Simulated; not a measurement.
Reactions of CH8GeSSi, SMILES `[SiH3][CH2][GeH2][SH]`.

Calculated with an electronic-structure code (gas phase, PBE0-D4/def2-TZVP geometries, no zero-point term in ΔE). CCSD(T)/CBS adds triple-zeta CCSD(T) − MP2 to the extrapolated MP2 energy (def2 sets, frozen cores). This one scheme is used for every species. Functionals use def2-TZVPP. Elements past krypton have def2 core potentials. For Cd, Ge outer-core shells are correlated without core-valence functions, which leaves a few kJ/mol of doubt a bond. Scalar relativity is left out up to krypton. Each species was taken in one conformer, which may not be the lowest.

| reaction | ωB97X-V (kJ/mol) | r2SCAN-D4 (kJ/mol) | HF/CBS(def2) (kJ/mol) | CCSD(T)/CBS(def2) (kJ/mol) |
| --- | --- | --- | --- | --- |
| `[SiH3][CH2][GeH2][SH]` + `C=CCN` → `C=CCN[SiH3]` + `[CH3][GeH2][SH]` | -50 | -50 | -63 | -47 |
| `[SiH3][CH2][GeH2][SH]` + `B[SiH](O)[SiH3]` → `B[SiH]([SiH3])O[SiH3]` + `[CH3][GeH2][SH]` | -102 | -100 | -130 | -101 |
| `[SiH3][CH2][GeH2][SH]` + `[OH][Cd][O][SiH3]` → `[SiH3][O][Cd][O][SiH3]` + `[CH3][GeH2][SH]` | -104 | -101 | -137 | -100 |
| `[SiH3][CH2][GeH2][SH]` + `CF` → `F[CH2][GeH2][SH]` + `C[SiH3]` | 18 | 16 | 19 | 24 |
| `[SiH3][CH2][GeH2][SH]` + `OCO` → `OCOC[SiH3]` + `[SH][GeH3]` | 94 | 98 | 89 | 107 |
| `[SiH3][CH2][GeH2][SH]` + `O[SiH2]C[SiH2]O` → `O[SiH2][GeH2][SH]` + `O[SiH2]CC[SiH3]` | 71 | 71 | 71 | 76 |
| `[SiH3][CH2][GeH2][SH]` + `CN[SiH2]F` → `CN([SiH3])[SiH2]F` + `[CH3][GeH2][SH]` | -47 | -47 | -56 | -47 |
| `[SiH3][CH2][GeH2][SH]` + `C[O][Al]([OH])[OH]` → `C[O][Al]([OH])[O][SiH3]` + `[CH3][GeH2][SH]` | -106 | -106 | -139 | -104 |
| `[SiH3][CH2][GeH2][SH]` + `C1=NC1` → `[SH][GeH2][C]1=NC1` + `C[SiH3]` | -12 | -15 | -16 | -10 |
| `[SiH3][CH2][GeH2][SH]` + `B[SiH2]O` → `B[SiH2]OC[SiH3]` + `[SH][GeH3]` | 100 | 106 | 89 | 113 |

Largest T1 diagnostic: 0.016, for `[OH][Cd][O][SiH3]`.

Wall times of runs on species here (5 to 15 atoms): PBE0-D4/def2-TZVPP single point (25 runs), 0.55 to 12 s each on 2 to 4 threads, plus one NVIDIA H100 GPU for 4 of the runs; PBE0-D4/def2-TZVP vibrational analysis (15 runs), 7.5 s to 4.2 min each on 2 to 4 threads, plus one NVIDIA H100 GPU for 3 of the runs. They ran on various AMD EPYC, Arm Neoverse and Intel Xeon processors (where recorded). Some hosts and some GPUs were shared, so the times are rough. The program was a development build.
